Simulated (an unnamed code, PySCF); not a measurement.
C$_{3}$H$_{7}$NO, triplet, geometry from GFN2-xTB (a higher spin typed on purpose: for a closed-shell molecule this is an excited state). Base run: PySCF with CASSCF(4,5)/STO-3G.

Input for PySCF:
```python
from pyscf import gto, scf, mcscf
import numpy

mol = gto.M(
    atom='''
C     1.437448   -0.225323    0.400073
N     0.006154   -0.330600    0.240137
C    -0.500460   -1.661440    0.076543
C    -0.654983    0.699277   -0.494110
O    -0.605418    1.940523   -0.186744
H     1.682932    0.820164    0.578118
H     1.741413   -0.824272    1.260161
H     1.989596   -0.582230   -0.478947
H    -1.583622   -1.622215   -0.018832
H    -0.080716   -2.170282   -0.801770
H    -0.237339   -2.248661    0.958460
H    -0.404022    0.542430   -1.579227
''',
    basis='sto-3g',
    charge=0,
    spin=2,
    verbose=4,
)

mf = scf.ROHF(mol)
mf.kernel()
mc = mcscf.CASSCF(mf, 5, 4)
mc.fix_spin_(ss=2.0)
mc.kernel()
occ = numpy.linalg.eigvalsh(mc.fcisolver.make_rdm1(mc.ci, mc.ncas, mc.nelecas))[::-1]
ss = mc.fcisolver.spin_square(mc.ci, mc.ncas, mc.nelecas)[0]
print('natural occupations', occ.round(4), ' <S^2>', round(ss, 4))
```

Programs used: unnamed code, PySCF; a row that names a program was run with it.

The base run was repeated with changes; each row names its change, and settings that it needs were set with it.

```tsv
change	ΔE vs base (mEh)	natural occupations	<S^2> of the state
base	0.000	1.98 1.00 1.00 0.02 0.00	2.00
active space = 8 electrons, 7 orbitals	-18.266	2.00 1.98 1.98 1.00 1.00 0.02 0.02	2.00
orbitals = fixed (CASCI); correction = SC-NEVPT2	?	2.00 1.00 1.00 0.00 0.00	2.00
active space = 6 electrons, 7 orbitals	?	?	2.00
fix_spin_ = off	0.000	1.98 1.00 1.00 0.02 0.00	2.00
state_average = 2 states	13.191	-	-
orbitals = fixed (CASCI)	13.494	2.00 1.00 1.00 0.00 0.00	2.00
solver = newton	-0.548	1.98 1.00 1.00 0.02 0.00	2.00
correction = SC-NEVPT2	?	1.98 1.00 1.00 0.02 0.00	2.00
active space = 6 electrons, 6 orbitals	-17.749	1.99 1.98 1.00 1.00 0.02 0.02	2.00
code = unnamed	-1.342	-	-
```

Complete the blanks.


- orbitals = fixed (CASCI); correction = SC-NEVPT2, ΔE vs base (mEh): -187.5
- active space = 6 electrons, 7 orbitals, ΔE vs base (mEh): -19.416
- active space = 6 electrons, 7 orbitals, natural occupations: 1.98 1.98 1.00 1.00 0.02 0.02 0.00
- correction = SC-NEVPT2, ΔE vs base (mEh): -189.5

Active orbitals are taken around the Fermi level unless the row says otherwise; CASSCF can end in different local minima, and two programs can end on different orbitals. State-averaged rows give the lowest state.

Open shells are given as the SCF converged; they aren't shown to be the lowest states, and a large step between rows can be another state.
